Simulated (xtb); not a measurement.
The xtb input:
```
$ xtb mol.xyz --gfn 2 --chrg -1 --uhf 1 --gbsa thf --json

# file mol.xyz
6

C     -1.14762513     0.02603731     0.00494983
C      0.34331707    -0.39971770     0.11496049
N      1.35031630     0.27156055    -0.09560609
H     -1.65947905    -0.62089377    -0.72103085
H     -1.64071404    -0.11653138     0.97659776
H     -1.32617261     1.07858365    -0.30578618
```

Q: What total energy does xtb with GFN2-xTB with GBSA(thf) give?

A: -8.8554 Eh

Q: Predict the partial charges in atom order from GFN2-xTB with GBSA(thf).

A: C1 -0.05, C2 -0.14, N3 -0.66, H4 -0.04, H5 -0.04, H6 -0.06
